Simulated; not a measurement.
Reactions of Cl4H2SiSn (`[Cl][SnH2][Si](Cl)(Cl)Cl`).

Isolated molecules relaxed with PBE0-D4/def2-TZVP; ΔE leaves out vibrations. CCSD(T)/CBS adds triple-zeta CCSD(T) − MP2 to the extrapolated MP2 energy (def2 sets, frozen cores). This one scheme is used for every species. Elements past krypton have def2 core potentials. For Se, Sn outer-core shells are correlated without core-valence functions, which leaves a few kJ/mol of doubt a bond. Scalar relativity is left out up to krypton. Each species was taken in one conformer, which may not be the lowest.

Q: Order these by ΔE at CCSD(T)/CBS, lowest first. (Best estimate.)
A. `[Cl][SnH2][Si](Cl)(Cl)Cl` + H₂ → `Cl[Si](Cl)(Cl)[SnH3]` + HCl
B. `[Cl][SnH2][Si](Cl)(Cl)Cl` → `[Cl][SnH2][Cl]` + `Cl[Si]Cl`
C. `[Cl][SnH2][Si](Cl)(Cl)Cl` + `C#CC=C` → `C#C[Si](Cl)(Cl)Cl` + `C=[CH][SnH2][Cl]`
D. `[Cl][SnH2][Si](Cl)(Cl)Cl` + CH₃SH → `C[S][SnH2][Cl]` + `Cl[SiH](Cl)Cl`
E. `[Cl][SnH2][Si](Cl)(Cl)Cl` + `C[SeH]` → `C[Se][SnH2][Cl]` + `Cl[SiH](Cl)Cl`
F. `[Cl][SnH2][Si](Cl)(Cl)Cl` + H₂O → `O[Si](Cl)(Cl)Cl` + `[Cl][SnH3]`
G. `[Cl][SnH2][Si](Cl)(Cl)Cl` + `FCSS` → `FC[S][SnH2][Cl]` + `S[Si](Cl)(Cl)Cl`

A: G (-127.1 kJ/mol), F (-77.1 kJ/mol), E (-63.4 kJ/mol), D (-43.3 kJ/mol), C (-7.2 kJ/mol), A (+70.6 kJ/mol), B (+174.8 kJ/mol).

Largest T1 diagnostic: 0.013, for `Cl[Si]Cl`.

Wall-clock times of runs on species here (2 to 9 atoms): PBE0-D4/def2-TZVP relaxation (20 runs), 0.15 to 91 s each on 2 to 4 threads, plus one NVIDIA H100 GPU for one of the runs; PBE0-D4/def2-TZVP vibrational analysis (18 runs), 0.15 s to 6.9 min each on 2 to 4 threads. They ran on various Arm Neoverse and Intel Xeon processors (where recorded). Some hosts and some GPUs were shared, and the program was a development build.
